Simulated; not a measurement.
`COC(=O)C(F)(F)F` + H₂O → `O=C(O)C(F)(F)F` + CH₃OH at 500 K and 1 bar (formal hydrolysis of a C–O bond).

Gas-phase electronic energies from the program, PBE0-D4/def2-TZVP geometries. CBS: MP2 limit from def2 TZ/QZ plus the TZ coupled-cluster correction, frozen cores. This one scheme is used for every species. One conformer a species, not always the lowest.

```tsv
species	CCSD(T)/CBS energy (Eh)	H − E (kJ/mol)	S (J/(mol·K))
`COC(=O)C(F)(F)F`	-565.67592	228.2	444.9
H₂O	-76.37941	73.2	206.3
`O=C(O)C(F)(F)F`	-526.42912	145.0	395.4
CH₃OH	-115.61712	157.0	265.4
```

H − E and S are ideal-gas, rigid-rotor, harmonic terms from PBE0-D4/def2-TZVP, for one conformer and one mirror image of each species. 1 Eh = 2625.50 kJ/mol, R = 8.31446 J/(mol·K).

By hand: ΔE, ΔH, ΔS and ΔG.

ΔE = (-526.42912) + (-115.61712) − (-565.67592) − (-76.37941) = 0.00909 Eh = 23.9 kJ/mol. Δ(H − E) = 145.0 + 157.0 − 228.2 − 73.2 = 0.6, so ΔH = 24.5 kJ/mol. ΔS = 395.4 + 265.4 − 444.9 − 206.3 = 9.6 J/(mol·K). ΔG = 24.5 − 500 × (9.6)/1000 = 19.7 kJ/mol.

By hand: the equilibrium constant, and the temperature at which ΔG would vanish if ΔH and ΔS stayed fixed.

log₁₀ K = −ΔG/(RT ln 10) = -2.1. ΔG = 0 at ΔH/ΔS = 2552 K, far beyond where these terms or the molecules hold.

The number of gas molecules stays the same, so ΔS is small and ΔH decides. A doubt of 5 kJ/mol in ΔE shifts log₁₀ K by 0.5 here. Other conformers and mirror images would add mixing entropy, several J/(mol·K) or more a flexible species. Modes under 60 cm⁻¹, often nearly free rotors, make the harmonic entropy too high. These are equilibria of isolated gas molecules and say nothing of rates. Largest T1 diagnostic: 0.014 (customary marks: 0.02 for closed shells, 0.045 for open ones).

Wall times of runs on species here (3 to 11 atoms): PBE0-D4/def2-TZVP relaxation (4 runs), 0.8 to 32 s each on 2 to 4 threads, plus one NVIDIA H100 GPU for one of the runs; PBE0-D4/def2-TZVP vibrational analysis (4 runs), 0.8 to 99 s each on 2 to 4 threads, plus one NVIDIA H100 GPU for one of the runs. They ran on AMD EPYC 7R13 or Arm Neoverse V2 (where recorded). Some hosts and some GPUs were shared with other jobs. The program was a development build.
